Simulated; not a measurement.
CoCp(CO)2 (C7H5CoO2). Total charge 0; singlet. Geometry PBE-D4/def2-SVP; atoms count from 1.

```tsv
atom	x (Å)	y (Å)	z (Å)
Co1	-0.588	0.374	0.136
C2	1.333	-0.020	0.783
C3	1.403	0.495	-0.567
C4	0.647	-0.380	-1.387
C5	0.137	-1.458	-0.551
C6	0.595	-1.256	0.781
H7	1.799	0.442	1.663
H8	1.918	1.410	-0.884
H9	0.465	-0.268	-2.463
H10	-0.487	-2.289	-0.901
H11	0.394	-1.895	1.648
C12	-0.980	1.602	1.282
O13	-1.240	2.430	2.060
C14	-2.166	0.399	-0.564
O15	-3.231	0.414	-1.036
```

Question: Estimate the Mulliken populations from the PBE0/def2-TZVP orbitals of the program.

Answer: 
```json
{"atom": "Co1", "charge (e)": "0.44", "d electrons": "7.82"}
{"atom": "C2", "charge (e)": "-0.10", "d electrons": "–"}
{"atom": "C3", "charge (e)": "-0.18", "d electrons": "–"}
{"atom": "C4", "charge (e)": "-0.14", "d electrons": "–"}
{"atom": "C5", "charge (e)": "-0.13", "d electrons": "–"}
{"atom": "C6", "charge (e)": "-0.19", "d electrons": "–"}
{"atom": "H7", "charge (e)": "0.14", "d electrons": "–"}
{"atom": "H8", "charge (e)": "0.14", "d electrons": "–"}
{"atom": "H9", "charge (e)": "0.14", "d electrons": "–"}
{"atom": "H10", "charge (e)": "0.14", "d electrons": "–"}
{"atom": "H11", "charge (e)": "0.14", "d electrons": "–"}
{"atom": "C12", "charge (e)": "-0.09", "d electrons": "–"}
{"atom": "O13", "charge (e)": "-0.12", "d electrons": "–"}
{"atom": "C14", "charge (e)": "-0.08", "d electrons": "–"}
{"atom": "O15", "charge (e)": "-0.12", "d electrons": "–"}
```
Mulliken values and Mayer orders depend strongly on the basis.

Question: And the Mayer bond orders between bonded heavy atoms (over 0.3)?

Answer: Co1–C2 0.41 (2.06 Å); Co1–C3 0.32 (2.12 Å); Co1–C4 0.36 (2.10 Å); Co1–C5 0.38 (2.09 Å); Co1–C6 0.31 (2.11 Å); Co1–C12 0.96 (1.73 Å); Co1–C14 0.95 (1.73 Å); C2–C3 1.18 (1.45 Å); C2–C6 1.23 (1.44 Å); C3–C4 1.36 (1.42 Å); C4–C5 1.12 (1.46 Å); C5–C6 1.33 (1.42 Å); C12–O13 2.26 (1.16 Å); C14–O15 2.26 (1.16 Å).
